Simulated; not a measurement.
Results of a calculation; reference values are marked as such.
Hg II, configuration [Kr] 4d10 4f14 5s2 5p4 5d10 6s1 6d2 (not the ground configuration).

Code: a radial shooting solver on a logarithmic mesh with Libxc functionals. Model: Dirac Kohn-Sham, PBE, spin-unpolarised, spherical densities, finite nucleus; open shells fill j = l - 1/2 first; Fermi nuclear charge, rms radius 5.4648 fm.

Energy parts (eV):
part                       energy
total                  -534741.03
kinetic                 616473.85
electron-nucleus      -1346467.20
Hartree                 205382.93
exchange-correlation    -10130.61

Orbitals (lengths in bohr, moments of r in powers of bohr):
orbital  occ.  eigenvalue (eV)      <r>  small-component weight
1s1/2       2        -83029.04  0.01659                9.25e-02
2s1/2       2        -14730.10  0.06926                2.13e-02
2p1/2       2        -14138.76  0.05692                2.14e-02
2p3/2       4        -12191.04  0.06560                1.89e-02
3s1/2       2        -3518.861   0.1801                7.12e-03
3p1/2       2        -3251.385   0.1704                7.06e-03
3p3/2       4        -2819.972   0.1863                6.36e-03
3d3/2       4        -2375.400   0.1621                6.24e-03
3d5/2       6        -2282.951   0.1670                6.05e-03
4s1/2       2        -797.8215   0.3991                2.42e-03
4p1/2       2        -682.9222   0.4011                2.33e-03
4p3/2       4        -578.7355   0.4352                2.06e-03
4d3/2       4        -390.5145   0.4422                1.86e-03
4d5/2       6        -371.0774   0.4533                1.79e-03
5s1/2       2        -146.7685   0.8947                6.36e-04
4f5/2       6        -128.8029   0.4776                1.42e-03
4f7/2       8        -124.5937   0.4842                1.39e-03
5p1/2       2        -108.3493   0.9585                5.53e-04
5p3/2       2         -89.3633    1.048                4.72e-04
5d3/2       4         -36.1103    1.316                3.01e-04
5d5/2       6         -33.8492    1.358                2.84e-04
6s1/2       1         -24.0494    2.213                1.15e-04
6p1/2       0         -15.6245    2.634                8.04e-05
6p3/2       0         -13.4491    2.915                6.58e-05
7s1/2       0          -6.6130    5.223                2.40e-05
6d3/2       2          -5.3792    4.700                2.41e-05
6d5/2       0          -5.2454    4.800                2.34e-05
5f5/2       0          -2.1857    6.739                8.36e-06
5f7/2       0          -2.1819    6.756                8.27e-06

The highest occupied level is 6d3/2 at -5.379 eV. The configuration is held as typed, so some empty levels lie below it. The electron density at the nucleus is 2.324e+06 e/bohr^3. Summed over all electrons, <r^2> = 91.06 bohr^2, which gives a Langevin (diamagnetic) susceptibility term of -72.1 x 10^-6 cm^3/mol.

Run on one thread of a shared host, so times are rough (Intel(R) Xeon(R) Platinum 8375C CPU @ 2.90GHz): 0.22 s of CPU time, 0.22 s wall, 14 iterations on 2398 mesh points.
